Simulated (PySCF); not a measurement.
PySCF input file for Al2(mu-NH2)2(F)4 (Al2F4H4N2), SMILES [NH2][Al]([F])[F].[NH2][Al]([F])[F] (of the two monomers; the molecule is their bridged dimer), neutral, multiplicity 1, B3LYP-D3(BJ)/def2-SVP. The structure is a stationary point at B3LYP-D3(BJ)/def2-SVP. The isomer is the one that the SMILES or the coordinates give; other isomers of the formula were not compared. Other conformers were not sampled.

```python
import numpy as np
from pyscf import gto, scf, dft, df
from pyscf.hessian import thermo

mol = gto.M(
    atom='''
    Al    0.00000000    0.00000000    1.38919161
    Al   -0.00000000   -0.00000000   -1.38919161
    N     1.35515752   -0.00000001   -0.00000000
    H     1.96643008    0.82077710   -0.00000001
    H     1.96643007   -0.82077711   -0.00000000
    F    -0.00000000   -1.44971065    2.21260320
    F     0.00000000    1.44971066    2.21260320
    N    -1.35515752    0.00000001    0.00000000
    H    -1.96643007    0.82077711    0.00000000
    H    -1.96643008   -0.82077710    0.00000001
    F    -0.00000000   -1.44971066   -2.21260320
    F     0.00000000    1.44971065   -2.21260320
    ''',
    basis='def2-SVP',
    charge=0,
    spin=0,
    max_memory=1600,
    verbose=3,
)
mf = dft.RKS(mol, xc='b3lyp').density_fit(auxbasis='def2-universal-jkfit')
mf.disp = 'd3bj'
mf.grids.level = 3
mf.conv_tol = 1e-11
mf.max_cycle = 100
mf.kernel()

# [left out here: the lines that compute and print the analytic Hessian (its translational invariance restored by hand, since the grid's response is missing), thermochemistry and intensities]
```

It prints:

```
converged SCF energy = -996.141715944924

WARN: DFTD3 does not support analytical Hessian, using finite difference


WARN: Mole.unit (angstrom) is changed to Bohr

Mode                                 0                   1                   2
Irrep
Freq [cm^-1]                       49.2548            103.4987            129.0175
Reduced mass [au]                  10.4093             17.3919             11.8303
Force const [Dyne/A]                0.0149              0.1098              0.1160
Char temp [K]                      70.8667            148.9116            185.6274
Normal mode                   x     y     z       x     y     z       x     y     z
       0  Al                -0.00  0.01  0.00   -0.00 -0.00 -0.00    0.00 -0.08  0.00
       1  Al                -0.00  0.01  0.00   -0.00  0.00 -0.00   -0.00  0.08  0.00
       2   N                -0.00  0.07  0.00   -0.00 -0.00 -0.00    0.00 -0.00  0.00
       3   H                -0.03  0.10  0.00    0.00 -0.00 -0.04    0.00 -0.00  0.10
       4   H                 0.03  0.10 -0.00   -0.00 -0.00  0.04   -0.00 -0.00 -0.10
       5   F                 0.00 -0.04 -0.09    0.11 -0.00  0.00   -0.00 -0.02  0.09
       6   F                -0.00 -0.04  0.09   -0.11 -0.00 -0.00    0.00 -0.02 -0.09
       7   N                -0.00  0.07  0.00   -0.00  0.00 -0.00    0.00 -0.00  0.00
       8   H                 0.03  0.10  0.00    0.00  0.00  0.04   -0.00 -0.00  0.10
       9   H                -0.03  0.10 -0.00   -0.00  0.00 -0.04    0.00 -0.00 -0.10
      10   F                 0.00 -0.04  0.09   -0.11  0.00  0.00    0.00  0.02  0.09
      11   F                -0.00 -0.04 -0.09    0.11  0.00 -0.00   -0.00  0.02 -0.09
Mode                                 3                   4                   5
Irrep
Freq [cm^-1]                      161.8786            193.7667            223.5083
Reduced mass [au]                  19.0506              2.8870              2.1169
[...]
Reduced mass [au]                   1.4022              6.0689              8.4698
Force const [Dyne/A]                0.2477              1.3360              2.0932
Char temp [K]                     787.8846            879.4637            931.8278
Normal mode                   x     y     z       x     y     z       x     y     z
       0  Al                 0.00  0.00  0.00   -0.00  0.00 -0.02    0.09  0.00 -0.00
       1  Al                 0.00  0.00 -0.00   -0.00  0.00  0.02    0.09  0.00  0.00
       2   N                 0.00  0.10  0.00   -0.17 -0.00 -0.00   -0.13 -0.00  0.00
       3   H                 0.37 -0.18 -0.00   -0.16 -0.00 -0.00   -0.13  0.00  0.00
       4   H                -0.37 -0.18  0.00   -0.16  0.00 -0.00   -0.13 -0.00  0.00
       5   F                -0.01  0.00 -0.00    0.00  0.03 -0.02   -0.01  0.00 -0.00
       6   F                 0.01  0.00  0.00    0.00 -0.03 -0.02   -0.01 -0.00 -0.00
       7   N                -0.00 -0.10  0.00    0.17 -0.00 -0.00   -0.13 -0.00  0.00
       8   H                 0.37  0.18  0.00    0.16 -0.00  0.00   -0.13 -0.00  0.00
       9   H                -0.37  0.18 -0.00    0.16  0.00  0.00   -0.13  0.00  0.00
      10   F                -0.01  0.00  0.00    0.00  0.03  0.02   -0.01  0.00  0.00
      11   F                 0.01  0.00 -0.00    0.00 -0.03  0.02   -0.01 -0.00 -0.00
Mode                                15                  16                  17
Irrep
Freq [cm^-1]                      662.8686            763.6772            764.5240
Reduced mass [au]                   1.7639              6.4250              1.0130
Force const [Dyne/A]                0.4566              2.2077              0.3488
Char temp [K]                     953.7203           1098.7615           1099.9798
Normal mode                   x     y     z       x     y     z       x     y     z
       0  Al                 0.00 -0.00 -0.00    0.00 -0.00 -0.07    0.00  0.00 -0.00
       1  Al                 0.00 -0.00  0.00   -0.00 -0.00 -0.07    0.00 -0.00 -0.00
       2   N                -0.00  0.11 -0.00    0.00  0.00 -0.01   -0.00  0.00 -0.00
       3   H                 0.33 -0.15 -0.00    0.00 -0.00  0.17    0.00 -0.00  0.50
       4   H                -0.33 -0.15  0.00    0.00  0.00  0.17   -0.00 -0.00 -0.50
       5   F                 0.00 -0.03  0.03   -0.00 -0.08  0.05    0.01 -0.00  0.00
       6   F                -0.00 -0.03 -0.03    0.00  0.08  0.05   -0.01  0.00 -0.00
       7   N                 0.00  0.11 -0.00   -0.00  0.00 -0.01   -0.00 -0.00 -0.00
       8   H                -0.33 -0.15 -0.00   -0.00 -0.00  0.17   -0.00 -0.00 -0.50
       9   H                 0.33 -0.15 -0.00   -0.00  0.00  0.17    0.00  0.00  0.50
      10   F                 0.00 -0.03 -0.03    0.00  0.08  0.05   -0.01  0.00  0.00
      11   F                -0.00 -0.03  0.03   -0.00 -0.08  0.05    0.01 -0.00 -0.00
Mode                                18                  19                  20
Irrep
Freq [cm^-1]                      789.0311            813.2307            851.9975
Reduced mass [au]                   1.2020             19.1519              1.2977
Force const [Dyne/A]                0.4409              7.4626              0.5550
Char temp [K]                    1135.2401           1170.0580           1225.8347
Normal mode                   x     y     z       x     y     z       x     y     z
       0  Al                 0.00  0.02  0.00    0.00 -0.00 -0.09   -0.01  0.00  0.00
       1  Al                -0.00 -0.02 -0.00   -0.00  0.00  0.09    0.01 -0.00  0.00
       2   N                 0.00  0.00 -0.00   -0.03 -0.00 -0.00   -0.00  0.00  0.09
       3   H                 0.00 -0.00 -0.45   -0.04  0.01  0.00   -0.00  0.00 -0.43
       4   H                 0.00  0.00  0.45   -0.04 -0.01  0.00   -0.00 -0.00 -0.43
       5   F                -0.00 -0.04  0.03   -0.00 -0.07  0.04    0.01 -0.00 -0.00
       6   F                 0.00 -0.04 -0.03   -0.00  0.07  0.04    0.01 -0.00 -0.00
       7   N                -0.00 -0.00  0.00    0.03 -0.00  0.00    0.00 -0.00 -0.09
       8   H                -0.00  0.00 -0.45    0.04  0.01 -0.00    0.00  0.00  0.43
       9   H                -0.00  0.00  0.45    0.04 -0.01 -0.00    0.00 -0.00  0.43
      10   F                 0.00  0.04  0.03    0.00 -0.07 -0.04   -0.01 -0.00 -0.00
      11   F                -0.00  0.04 -0.03    0.00  0.07 -0.04   -0.01  0.00 -0.00
Mode                                21                  22                  23
Irrep
Freq [cm^-1]                      883.0354            960.7041            962.1691
Reduced mass [au]                   1.5733              6.1027             13.8651
Force const [Dyne/A]                0.7228              3.3186              7.5627
Char temp [K]                    1270.4913           1382.2393           1384.3472
Normal mode                   x     y     z       x     y     z       x     y     z
       0  Al                -0.00 -0.00 -0.04   -0.00 -0.10  0.00   -0.00 -0.10  0.00
       1  Al                 0.00 -0.00 -0.04    0.00  0.10 -0.00   -0.00 -0.10  0.00
       2   N                 0.00  0.00  0.10    0.00  0.00  0.00    0.00  0.03 -0.00
       3   H                 0.00 -0.00 -0.39    0.00 -0.00 -0.18    0.08 -0.03  0.00
       4   H                 0.00  0.00 -0.39   -0.00 -0.00  0.18   -0.08 -0.03 -0.00
       5   F                 0.00 -0.02  0.01   -0.00  0.06 -0.03    0.00  0.06 -0.03
       6   F                 0.00  0.02  0.01    0.00  0.06  0.03   -0.00  0.06  0.03
       7   N                -0.00  0.00  0.10   -0.00  0.00 -0.00   -0.00  0.03 -0.00
       8   H                -0.00 -0.00 -0.39   -0.00 -0.00 -0.18   -0.08 -0.03  0.00
       9   H                -0.00  0.00 -0.39    0.00 -0.00  0.18    0.08 -0.03 -0.00
      10   F                -0.00  0.02  0.01    0.00 -0.06 -0.03    0.00  0.06  0.03
      11   F                -0.00 -0.02  0.01   -0.00 -0.06  0.03   -0.00  0.06 -0.03
Mode                                24                  25                  26
Irrep
Freq [cm^-1]                     1542.7248           1552.7017           3490.4955
Reduced mass [au]                   1.0960              1.0820              1.0523
Force const [Dyne/A]                1.5369              1.5369              7.5539
Char temp [K]                    2219.6374           2233.9921           5022.0458
Normal mode                   x     y     z       x     y     z       x     y     z
       0  Al                -0.00  0.00 -0.00    0.00 -0.00 -0.00    0.00  0.00 -0.00
       1  Al                -0.00  0.00  0.00    0.00 -0.00  0.00    0.00  0.00  0.00
       2   N                 0.06 -0.00 -0.00   -0.05  0.00  0.00    0.04  0.00 -0.00
       3   H                -0.37  0.30 -0.00    0.37 -0.30  0.00   -0.28 -0.40  0.00
       4   H                -0.37 -0.30  0.00    0.37  0.30 -0.00   -0.28  0.40 -0.00
       5   F                -0.00 -0.00 -0.00    0.00 -0.00 -0.00   -0.00  0.00 -0.00
       6   F                -0.00  0.00 -0.00    0.00  0.00 -0.00   -0.00 -0.00 -0.00
       7   N                 0.06  0.00 -0.00    0.05  0.00 -0.00    0.04  0.00 -0.00
       8   H                -0.37 -0.30  0.00   -0.37 -0.30  0.00   -0.28  0.40  0.00
       9   H                -0.37  0.30  0.00   -0.37  0.30  0.00   -0.28 -0.40  0.00
      10   F                -0.00 -0.00  0.00    0.00 -0.00  0.00   -0.00  0.00  0.00
      11   F                -0.00  0.00  0.00    0.00  0.00  0.00   -0.00 -0.00  0.00
Mode                                27                  28                  29
Irrep
Freq [cm^-1]                     3492.1180           3559.4351           3559.6110
Reduced mass [au]                   1.0529              1.0914              1.0907
Force const [Dyne/A]                7.5653              8.1468              8.1425
Char temp [K]                    5024.3803           5121.2347           5121.4877
Normal mode                   x     y     z       x     y     z       x     y     z
       0  Al                 0.00  0.00  0.00   -0.00  0.00 -0.00   -0.00  0.00 -0.00
       1  Al                 0.00  0.00 -0.00   -0.00  0.00  0.00   -0.00  0.00  0.00
       2   N                 0.04  0.00 -0.00   -0.00  0.05 -0.00   -0.00  0.05 -0.00
       3   H                -0.28 -0.40  0.00   -0.29 -0.38  0.00   -0.29 -0.38  0.00
       4   H                -0.28  0.40  0.00    0.29 -0.38 -0.00    0.29 -0.38 -0.00
       5   F                 0.00 -0.00  0.00    0.00  0.00  0.00    0.00  0.00 -0.00
       6   F                 0.00  0.00  0.00   -0.00  0.00 -0.00   -0.00  0.00  0.00
       7   N                -0.04 -0.00  0.00   -0.00  0.05 -0.00    0.00 -0.05  0.00
       8   H                 0.28 -0.40 -0.00    0.29 -0.38 -0.00   -0.29  0.38  0.00
       9   H                 0.28  0.40 -0.00   -0.29 -0.38  0.00    0.29  0.38 -0.00
      10   F                 0.00 -0.00 -0.00    0.00  0.00 -0.00    0.00  0.00 -0.00
      11   F                 0.00  0.00 -0.00   -0.00  0.00  0.00   -0.00  0.00  0.00
temperature 298.1500 [K]
pressure 101325.00 [Pa]
Rotational constants [GHz] 2.20241 0.93035 0.79138
Symmetry number 4
Zero-point energy (ZPE) 0.06704 [Eh]   176019.961 [J/mol]
                           tot       elec      trans        rot        vib
Entropy [J/mol/K]       405.393      0.000    172.197    112.626    120.569
Cv [J/mol/K]            148.270      0.000     12.472     12.472    123.326
Cp [J/mol/K]            156.584      0.000     20.786     12.472    123.326
Internal energy [J/mol]                      3718.434   3718.434 195462.737
Internal energy [Eh]   -996.06444  -996.14172
Enthalpy [J/mol]                             6197.391   3718.434 195462.737
Enthalpy [Eh]          -996.06349
Gibbs free energy [J/mol]                  -45143.131 -29861.118 159515.034
Gibbs free energy [Eh] -996.10953
mode   freq/cm-1   IR/(km/mol)
   1       49.25        10.380
   2      103.50         0.000
   3      129.02         0.000
   4      161.88         0.000
   5      193.77         0.000
   6      223.51         0.715
   7      225.76        81.493
   8      226.23        76.824
   9      253.88         0.000
  10      379.70         0.000
  11      497.21         0.000
  12      529.69        19.536
  13      547.61         0.000
  14      611.26         0.000
  15      647.65       248.673
  16      662.87        37.723
  17      763.68        71.899
  18      764.52         0.000
  19      789.03         0.000
  20      813.23         0.000
  21      852.00         0.000
  22      883.04       652.186
  23      960.70         0.000
  24      962.17       309.466
  25     1542.72       113.598
  26     1552.70         0.000
  27     3490.50        89.373
  28     3492.12         0.000
  29     3559.44       104.989
  30     3559.61         0.000
max |gradient| / (hartree/bohr): 0.0002594608566665729
APT charges: [ 1.7671  1.7671 -0.8734  0.2085  0.2085 -0.6554 -0.6554 -0.8734  0.2085
  0.2085 -0.6554 -0.6554]
```

The run converged.

Cost: around 5 core-minutes (rough).
